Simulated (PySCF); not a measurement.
**Radial density of Mt⁷⁹⁺ (meitnerium, charge +79)**

UHF, [Ar] 3d10 4s2, closed-shell 1S. All numbers are calculated (PySCF 2.14, scalar relativity by spin-free X2C-1e, in an even-tempered Gaussian basis (17 s from 16 bohr⁻², ratio 2.5; 14 p from 21 bohr⁻², ratio 2.5; 7 d from 37 bohr⁻², ratio 2.5; 4 f from 91 bohr⁻², ratio 2.7; 4 g from 140 bohr⁻², ratio 2.7)).

| r (bohr) | 4πr²ρ (e/bohr) |
| --- | --- |
| 0.0135 | 139.0 |
| 0.0226 | 190.7 |
| 0.0381 | 208.9 |
| 0.0640 | 156.8 |
| 0.108 | 181.4 |
| 0.181 | 50.61 |
| 0.305 | 5.699 |
| 0.512 | 0.05623 |

Densities and radii are taken from the X2C orbitals without a picture-change correction, which distorts them close to the nucleus.

Spin-orbit coupling, which splits the p, d and f shells strongly at this Z, is absent.
